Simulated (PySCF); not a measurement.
# Radial density of Rn⁺ (radon, charge +1)

UHF, [Xe] 4f14 5d10 6s1 6p5 6d1, one real determinant (an excited configuration). Calculation: PySCF 2.14, in aug-cc-pwCVTZ-PP with ECP60MDF (8s7p6d4f1g, 96 functions); scalar relativity through the core potential. This is the valence pseudo-density: the core potential removes the inner electrons and smooths the orbitals near the nucleus.

```tsv
r (bohr)	4πr²ρ (e/bohr)	4πr²(ρα − ρβ)
0.00274	1.260e-05	0.0000
0.00461	3.447e-05	0.0000
0.00776	8.900e-05	0.0000
0.0131	0.0002003	0.0000
0.0220	0.0003569	0.0001
0.0369	0.0005231	0.0001
0.0621	0.0006437	0.0001
0.104	0.001902	0.0001
0.176	0.01735	0.0005
0.296	0.3235	0.0126
0.497	7.389	0.2581
0.836	25.53	0.0781
1.41	8.924	1.0167
2.37	3.384	1.1499
3.98	0.5689	0.2990
6.69	0.03704	0.0349
11.3	3.529e-05	0.0000
```

⟨L²⟩ = 7.57 against 12 for a pure F term, so this real determinant mixes terms. Energies and moments cover only the electrons outside the core potential. Spin-orbit coupling, absent here, splits the open shell strongly. The outer electron is Rydberg-like, and this basis confines it to a smaller radius and binds it less than a complete one would.
